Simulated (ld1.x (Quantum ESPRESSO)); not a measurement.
# Pseudopotential generation for Np: TM, PBE, scalar-relativistic.

The input file (ld1.x (Quantum ESPRESSO) 7.5):

```
&input
   title='Np', zed=93., rel=1, dft='PBE', iswitch=3,
   config='[Rn] 5f5 6d0 7s2 7p0',
   nld=4, rlderiv=2.70, eminld=-9.0, emaxld=5.0, deld=0.04
 /
 &inputp
   pseudotype=2, tm=.true., lloc=-1, rcloc=1.85,
   nlcc=.true., rcore=0.40,
   file_pseudopw='Np.UPF', file_wfcaegen='ae.wfc', file_wfcncgen='nc.wfc', file_beta='beta', file_chi='chi'
 /
4
6S  1  0   2.00   0.00  2.50  2.50  0.0
6P  2  1   6.00   0.00  0.90  0.90  0.0
5D  3  2  10.00   0.00  1.20  1.20  0.0
5F  4  3   5.00   0.00  1.55  1.55  0.0
 &test
   configts(1)='5d10 5f5 6s2 6p6 6d0 7s2 7p0'
 /
```

Command:

```bash
ld1.x < Np.in > Np.out
```

Resulting log (shortened: banner, matrices, multipoles, cross overlaps and the repeated all-electron block are left out):

```
[... start of the log left out ...]

      Wfc   6P  rcut= 0.898  Using Troullier-Martins method

      Wfc   5D  rcut= 1.212  Using Troullier-Martins method

      Wfc   5F  rcut= 1.556  Using Troullier-Martins method

       Warning: n=2, l=0 expected 1 nodes, found 2
       Setting wfc to zero for this iteration
       (This warning will only be printed once per wavefunction)

     ------------------- End of pseudopotential generation -------------------

     Computing logarithmic derivative in   2.71467

       Warning: n=3, l=2 expected 0 nodes, found 1
       Setting wfc to zero for this iteration
       (This warning will only be printed once per wavefunction)

       Warning: n=1, l=0 expected 0 nodes, found 1
       Setting wfc to zero for this iteration
       (This warning will only be printed once per wavefunction)

       Warning: n=2, l=1 expected 0 nodes, found 2
       Setting wfc to zero for this iteration
       (This warning will only be printed once per wavefunction)

     [... 2 repeated lines left out ...]
       (This warning will only be printed once per wavefunction)

 %%%%%%%%%%%%%%%%%%%%%%%%%%%%%%%%%%%%%%%%%%%%%%%%%%%%%%%%%%%%%%%%%%%%%%%%%%%%%%
     Error in routine run_pseudo (1):
     Errors in PS-KS equation
 %%%%%%%%%%%%%%%%%%%%%%%%%%%%%%%%%%%%%%%%%%%%%%%%%%%%%%%%%%%%%%%%%%%%%%%%%%%%%%

     stopping ...
```

The run stopped because the pseudo-atom solver did not find the valence states with the expected number of nodes, which is the usual sign of a ghost state.

The run took about 1.6 s on one core of a shared server CPU.
